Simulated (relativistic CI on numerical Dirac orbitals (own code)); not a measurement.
Radial Dirac CI calculation of Pa II.

Command:

```sh
python run_levels.py task.json out
```

Input:

```
atom Pa  Z=91  charge=1  electrons=90
nucleus A=231  rms_radius_fm=5.6995
hamiltonian dirac-coulomb  breit=on  qed=on  c_scale=1
orbitals kli  potential=per-configuration
slater_scale 1
correlation none
mixing on
grid step=0.0125 r_max=161.8
scf mixing=0.9 start=green max_iterations=150 tolerance=2e-08 node_fill=0.05
configurations
  [Rn] 5f2 7s2
end
```

Output:

```
SCF 1: [Rn] 5f2 7s2
 iter      energy (Ha)   residual   last orbital (Ha)
    1    -27248.014208   2.16e+00     -0.49798
    2    -27257.170550   2.73e+00     -0.32946
    3    -27273.807978   3.02e-01     -0.55982
    4    -27273.998105   1.26e-01     -0.46074
    5    -27274.015793   8.43e-02     -0.42383
    6    -27274.015798   8.32e-02     -0.42545
    7    -27274.015182   1.31e-02     -0.54144
    8    -27274.015129   6.75e-03     -0.55236
    9    -27274.014999   3.47e-04     -0.56468
   10    -27274.015009   3.06e-04     -0.56351
   11    -27274.015006   1.95e-05     -0.56402
   12    -27274.015006   1.12e-06     -0.56406
   13    -27274.015006   3.71e-07     -0.56406
   14    -27274.015006   6.36e-09     -0.56406
orbital energies (Ha): 5d3/2 -3.9918  5d5/2 -3.7246  6s -2.1162  6p1/2 -1.4966  6p3/2 -1.1974  7s -0.5641  5f5/2 -0.5429  5f7/2 -0.5177
configuration averages (Ha): Dirac-Coulomb, Breit, QED
  5f2                         -27274.015006   36.092004   25.347306
levels: no., configuration, term, J, E (cm-1), weight
   1 5f2                    3H   4                0.0  0.92
   2 5f2                    3H   5             4182.1  1.00
   3 5f2                    3F   2             4989.9  0.93
   4 5f2                    1G   4             7731.8  0.51
   5 5f2                    3F   3             7883.6  1.00
   6 5f2                    3H   6             8153.1  0.98
   7 5f2                    3F   4            12875.7  0.57
   8 5f2                    1D   2            17455.1  0.73
   9 5f2                    3P   0            20031.4  0.97
  10 5f2                    1I   6            20933.2  0.98
  11 5f2                    3P   1            21420.7  1.00
  12 5f2                    3P   2            24147.6  0.79
  13 5f2                    1S   0            44612.3  0.97
lowest total energy -27212.627099 Ha
end: converged
```

Against the reference input this run has: SCF mixing 0.9. The reference run ends at -27212.627099 Ha with Breit and QED terms. The change (SCF mixing 0.9) leaves the energy and the levels as they were.

With so few configurations and no correlation, terms lie too far apart (by 10 to 50 % or more near neutrality), their order can be wrong, and levels of other configurations are missing. Terms and fine structure of an open d or f shell near neutrality can be off by tens of per cent either way.
